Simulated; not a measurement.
The numbers below are computed, except where a source is named.
Bh, configuration [Rn] 5f14 6d5 7s2.

Code: a radial shooting solver on a logarithmic mesh with Libxc functionals. Model: Dirac Kohn-Sham, B86b exchange with PBE correlation, spin-unpolarised, spherical densities, point nucleus; open shells are shared between the two j in proportion to 2j + 1.

Energy parts (eV):
part                       energy
total                 -1139822.29
kinetic                1575314.60
electron-nucleus      -3109890.34
Hartree                 412300.03
exchange-correlation    -17546.59

Orbitals (lengths in bohr, moments of r in powers of bohr):
orbital	occ.	eigenvalue (eV)	<r^2>	<1/r>
1s1/2	2	-170178.5	0.0001634	169.8
2s1/2	2	-33820.81	0.002345	44.62
2p1/2	2	-32719.30	0.001551	44.30
2p3/2	4	-24297.54	0.002705	27.21
3s1/2	2	-8932.392	0.01541	15.75
3p1/2	2	-8441.674	0.01362	15.57
3p3/2	4	-6425.760	0.01962	11.02
3d3/2	4	-5716.776	0.01444	10.92
3d5/2	6	-5354.614	0.01597	10.19
4s1/2	2	-2477.797	0.06964	6.704
4p1/2	2	-2249.378	0.06828	6.564
4p3/2	4	-1685.827	0.09295	5.014
4d3/2	4	-1345.948	0.08907	4.845
4d5/2	6	-1251.120	0.09625	4.584
4f5/2	6	-803.8862	0.08409	4.362
4f7/2	8	-776.5545	0.08729	4.264
5s1/2	2	-607.2540	0.2754	3.069
5p1/2	2	-509.8016	0.2899	2.945
5p3/2	4	-355.0137	0.3936	2.345
5d3/2	4	-217.5501	0.4570	2.133
5d5/2	6	-195.2391	0.4962	2.026
5f5/2	6	-37.8454	0.7976	1.595
5f7/2	8	-33.7661	0.8431	1.551
6s1/2	2	-97.4744	1.236	1.314
6p1/2	2	-65.6447	1.475	1.189
6p3/2	4	-37.8969	2.221	0.9270
6d3/2	2	-5.4694	5.242	0.6218
6d5/2	3	-3.8351	6.448	0.5653
7s1/2	2	-7.3981	9.381	0.4426
7p1/2	0	-2.3759	17.67	0.3268
7p3/2	0	-0.8994	35.27	0.2323

The highest occupied level is 6d5/2 at -3.835 eV. Summed over all electrons, <r^2> = 85.03 bohr^2, which gives a Langevin (diamagnetic) susceptibility term of -67.3 x 10^-6 cm^3/mol. For comparison, the ionisation energy in NIST's Atomic Spectra Database is 7.7 eV (semi-empirical). In exact Kohn-Sham theory the highest level is minus the ionisation energy, but local and semilocal functionals leave it too shallow, through self-interaction and a potential that decays too fast; potentials with the right tail come closer. The density falls to 0.001 e/bohr^3 at r = 4.73 bohr.

Beside tabulated values, note that spin-unpolarised runs miss the spin-polarisation part of the exchange energy of open shells.

Timing: the run behind this took 5.6 s (wall time) on one thread (processor not recorded).
